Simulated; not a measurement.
Species: Lv I. Configuration: [Rn] 5f14 6d9 7s2 7p5 (a chosen configuration; the ground configuration is not known).

Calculated with a radial shooting solver on a logarithmic mesh with Libxc functionals: scalar-relativistic Kohn-Sham, r2SCAN, spin-polarised, spherical densities, finite nucleus; open shells are filled with parallel spins first (spin-orbit coupling, left out, can overturn this in heavy ions); meta-GGA in the generalised Kohn-Sham scheme; Fermi nuclear charge, rms radius 6.12 fm (estimated from 0.836 A^(1/3) + 0.57 fm).

Energy parts (hartree):
| part | energy |
|---|---|
| total | -51651.2013 |
| kinetic | 70733.4298 |
| electron-nucleus | -139743.2124 |
| Hartree | 18088.0617 |
| exchange-correlation | -729.4803 |

Orbitals (lengths in bohr, moments of r in powers of bohr; <r^-3> diverges for s and p1/2; r(max) is where P^2 peaks):
orbital	occ.	eigenvalue (hartree)	<r^2>	<r^-3>	r(max)
1s up	1	-7798.550	0.0001233	-	0.004745
1s down	1	-7798.550	0.0001233	-	0.004745
2s up	1	-1619.221	0.001783	-	0.03185
2s down	1	-1619.217	0.001783	-	0.03185
2p up	3	-1182.688	0.001944	138400	0.03032
2p down	3	-1182.685	0.001944	138400	0.03032
3s up	1	-439.0497	0.01171	-	0.09299
3s down	1	-439.0486	0.01171	-	0.09299
3p up	3	-322.9975	0.01455	37080	0.1029
3p down	3	-322.9965	0.01455	37080	0.1029
3d up	5	-257.7101	0.01255	3061	0.08575
3d down	5	-257.7078	0.01255	3061	0.08575
4s up	1	-128.5270	0.05222	-	0.2066
4s down	1	-128.5242	0.05222	-	0.2066
4p up	3	-90.99504	0.06784	10960	0.2345
4p down	3	-90.99327	0.06784	10960	0.2345
4d up	5	-66.10234	0.07345	858.1	0.2377
4d down	5	-66.09988	0.07344	858.1	0.2377
4f up	7	-43.73496	0.06586	200.8	0.2000
4f down	7	-43.73227	0.06585	200.8	0.2000
5s up	1	-34.98547	0.2000	-	0.4110
5s down	1	-34.97774	0.2000	-	0.4110
5p up	3	-22.46827	0.2727	3182	0.4752
5p down	3	-22.46210	0.2727	3181	0.4753
5d up	5	-13.24749	0.3458	224.5	0.5209
5d down	5	-13.24196	0.3457	224.5	0.5210
5f up	7	-4.87322	0.4727	40.62	0.5652
5f down	7	-4.86517	0.4718	40.67	0.5652
6s up	1	-7.28794	0.7922	-	0.8018
6s down	1	-7.27087	0.7903	-	0.8013
6p up	3	-3.71413	1.229	706.4	0.9736
6p down	3	-3.68415	1.225	710.1	0.9727
6d up	5	-1.13906	2.176	34.69	1.206
6d down	4	-1.10279	2.171	34.84	1.204
7s up	1	-0.90979	4.167	-	1.722
7s down	1	-0.87072	4.171	-	1.721
7p up	3	-0.24669	9.275	78.12	2.407
7p down	2	-0.21539	9.685	74.75	2.422

The highest occupied level is 7p down at -5.861 eV. The density falls to 0.001 e/bohr^3 at r = 4.88 bohr. Spin moment in Bohr magnetons: 2. The spin density at the nucleus is -87.5 e/bohr^3 (1s -3.8, 2s -9.4, 3s 10.1, 4s 14.6, 5s -1.6, 6s -101.7, 7s 4.4).

Timing: the calculation behind this took 0.36 s of wall time on one thread (processor not recorded).
